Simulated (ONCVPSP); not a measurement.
# Building the ONCV potential for francium (LDA (Perdew-Zunger), scalar-relativistic).

Fr, optimised norm-conserving Vanderbilt (ONCV), made with ONCVPSP 4.0.1 (LDA (Perdew-Zunger), scalar-relativistic). Core [Xe] 4f14 5d10, reference 6s2 6p6 7s1. Waves: 6s+7s: rc 3.40 bohr, ncon 4, nbas 8, qcut 2.9 1/bohr, 2 projectors; 6p: rc 3.45 bohr, ncon 4, nbas 7, qcut 3.2 1/bohr, 2 projectors, debl 1.2 Ha; d scattering state at 0.35 Ha: rc 3.45 bohr, ncon 5, nbas 8, qcut 3 1/bohr, 1 projector. Local part: polynomial inside 3.30 bohr (lpopt 5, dvloc0 4 Ha). Core correction: Teter function, parameters optimised by the program.

In the d channel the program set the typed energies aside and used 0.050 Ha.

(1) Estimate the cutoffs (Ha) at which the residual kinetic energy of the hardest occupied pseudo-wave falls to 1 and 0.1 mHa per electron.

(2) Does the potential have ghost states?

(3) Which valence shell sets the plane-wave cutoff?

(4) Tests: 6s2 6p6 7s0; 6s2 6p6 7s0.5; 6s2 6p6 7s0 7p1; 6s1 6p6 7s1. Which has the largest error in its energy relative to the reference configuration, and how large is it?

Answers

(1) 3.3 Ha and 3.9 Ha.

(2) No bound ghost flagged; no localised positive-energy state flagged.

(3) 6p: 3 Ha for 1 mHa per electron, against 2 Ha for 6s.

(4) 6s1 6p6 7s1, with -365 meV (all-electron minus pseudo) on +33.59 eV.

The ONCVPSP run behind this needed 3.8 s on one thread (processor not recorded).
